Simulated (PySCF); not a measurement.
`C(C(S(C)(=O)=O)=C=O)Cl`, C4H5ClO3S

Geometry (Å), atoms numbered from 1 in this order:
```xyz
14

C    -1.411    0.913    0.845
S    -1.045   -0.572   -0.121
O    -0.969   -1.702    0.757
O    -1.933   -0.631   -1.240
C     0.652   -0.292   -0.728
C     0.717    0.291   -1.880
O     0.676    0.785   -2.925
C     1.710   -0.657    0.234
Cl    2.040    0.695    1.381
H    -2.357    0.743    1.344
H    -1.484    1.745    0.156
H    -0.617    1.060    1.565
H     2.659   -0.884   -0.250
H     1.361   -1.494    0.839
```

Method: GIAO PBE/pcSseg-1 magnetisability, rotational g tensor and spin-rotation constants, non-relativistic, gas phase in PySCF. Geometry: GFN2-xTB.

(1) Give the nuclear spin-rotation constants along the inertial axes (H = +C I·J) beside the isotropic shieldings.

Results:

(1) Rotational constants 1.4483, 1.0301, 0.7472 GHz. A star marks the isotopologue with that one atom substituted, in its own axes.
```tsv
atom	isotope	Caa (kHz)	Cbb (kHz)	Ccc (kHz)	mean (kHz)	σ (ppm)
Cl9	35Cl	0.261	0.344	0.143	0.249	749.2
H10	1H	-0.111	-0.007	-0.074	-0.064	28.5
H11	1H	-0.184	-0.038	-0.018	-0.080	28.8
H12	1H	0.055	-0.108	-0.076	-0.043	27.8
H13	1H	-0.093	-0.022	-0.044	-0.053	26.5
H14	1H	-0.129	0.004	-0.046	-0.057	26.7
C1	13C*	0.337	0.238	0.117	0.230	125.4
S2	33S*	0.544	0.408	0.313	0.422	196.7
O3	17O*	-0.348	-0.321	-0.221	-0.297	51.9
C5	13C*	0.314	0.230	0.152	0.232	120.9
C6	13C*	0.630	0.320	0.357	0.436	-8.3
O7	17O*	-0.445	-0.386	-0.348	-0.393	-74.5
C8	13C*	0.277	0.242	0.131	0.216	129.0
```
For the geometry as given, no vibrational averaging.

The PySCF run behind this (14 atoms in its input) took 88 s on one thread of Arm Neoverse N1, with a peak memory of 0.75 GiB. The host was shared, so the time is rough.
